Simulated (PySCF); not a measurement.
This PySCF input asks for the NMR shieldings of `InChI=1S/C7H7NS/c8-6-4-2-1-3-5-7-9/h7H,2,4-5H2`; the geometry comes from GFN2-xTB.

```python
import basis_set_exchange as bse
import numpy as np
from pyscf import gto, dft
from pyscf.prop import nmr

atoms = """
N     4.694008    0.676778   -0.564229
C     3.557319    0.751050   -0.471447
C     2.124309    0.815037   -0.345920
C     1.558310   -0.536877    0.128129
C     0.115928   -0.463214    0.241628
C    -1.072052   -0.344213    0.347964
C    -2.515404   -0.211452    0.426687
C    -3.132332   -0.381058   -0.919555
S    -4.236866    0.615541   -1.542328
H     1.868387    1.601269    0.370413
H     1.696183    1.080089   -1.317148
H     1.987602   -0.798634    1.099582
H     1.825312   -1.321269   -0.586171
H    -2.903056   -0.996529    1.088477
H    -2.786068    0.760127    0.848208
H    -2.789179   -1.237700   -1.493086
"""
names = dict.fromkeys(["N", "C", "S", "H"], "pcSseg-1")
basis = {el: gto.basis.parse(bse.get_basis(n, elements=[el], fmt="nwchem")) for el, n in names.items()}
mol = gto.M(atom=atoms, basis=basis, charge=0, verbose=0)
mf = dft.RKS(mol, xc="PBE0")
mf.grids.level = 2
mf.grids.alignment = dft.numint.BLKSIZE   # the property module wants whole blocks of grid points
mf.conv_tol = 1e-9
mf.kernel()

calc = nmr.RKS(mf)   # GIAO
C = mf.mo_coeff
Co = C[:, mf.mo_occ > 0]
resp = mf.gen_response(singlet=True, hermi=2)
def vind(x):   # induced exchange potential for any number of trial vectors
    d = np.einsum("pi,xij,qj->xpq", C, 2 * x.reshape(-1, C.shape[1], Co.shape[1]), Co, optimize=True)
    return np.einsum("xpq,pi,qj->xij", resp(d - d.transpose(0, 2, 1)), C, Co, optimize=True).ravel()
mo1, _ = nmr.rhf.solve_mo1(calc, with_cphf=vind)
sigma = calc.kernel(mo1)
for i, s in enumerate(sigma):   # ppm
    w = np.linalg.eigvalsh((s + s.T) / 2)
    print("%2d %-2s iso %8.1f  s11 %8.1f  s22 %8.1f  s33 %8.1f" % (i, mol.atom_pure_symbol(i), w.mean(), *w))
```

Problem. What does it print?

Solution. 
```
 0 N  iso    -33.4  s11   -199.8  s22   -199.6  s33    299.0
 1 C  iso     64.3  s11    -53.3  s22    -48.4  s33    294.4
 2 C  iso    168.1  s11    152.1  s22    167.0  s33    185.3
 3 C  iso    166.4  s11    152.2  s22    166.3  s33    180.8
 4 C  iso     95.1  s11     11.1  s22     15.7  s33    258.4
 5 C  iso    104.1  s11     19.4  s22     26.0  s33    266.7
 6 C  iso    141.2  s11    120.5  s22    132.5  s33    170.5
 7 C  iso    -75.3  s11   -246.9  s22   -118.2  s33    139.2
 8 S  iso   -623.8  s11  -2093.2  s22   -450.3  s33    672.3
 9 H  iso     29.3  s11     24.3  s22     29.5  s33     34.1
10 H  iso     29.3  s11     24.3  s22     29.6  s33     34.0
11 H  iso     29.0  s11     23.8  s22     28.8  s33     34.3
12 H  iso     29.0  s11     23.8  s22     28.9  s33     34.3
13 H  iso     27.7  s11     23.6  s22     27.2  s33     32.4
14 H  iso     27.8  s11     24.0  s22     27.6  s33     31.8
15 H  iso     20.5  s11     14.7  s22     21.2  s33     25.6
```

These numbers come from an equivalent density-fitted implementation of the same equations, which agrees with the script to about 0.01 ppm for H and up to a few tenths of a ppm for heavy atoms, so last digits may differ.

Problem. Turn these shieldings into chemical shifts. Chemical shifts δ = σref − σ; 15N (σref 267.73) vs NH3; TMS for 13C (σref 186.93) and 1H (σref 31.72); 33S (σref 503.73) vs CS2, all at this level.

Solution. Averaging equivalent atoms: N 0: 301.2; C 7: 262.2; C 1: 122.7; C 4: 91.8; C 5: 82.9; C 6: 45.8; C 3: 20.5; C 2: 18.8; S 8: 1127; H 15: 11.20; H 13/14: 3.95; H 11/12: 2.73; H 9/10: 2.43 ppm. Experimental scales use liquid or dissolved standards, which lie at an offset from isolated NH3 (liquid NH3: subtract about 20 ppm). Unscaled 15N shifts of sp2 nitrogen come out 20 to 40 ppm too high even then.

Size and cost of the density-fitted run: 195 basis functions, 55 s wall time on 1 thread of an Arm Neoverse N1, shared host; peak memory 0.94 GiB.
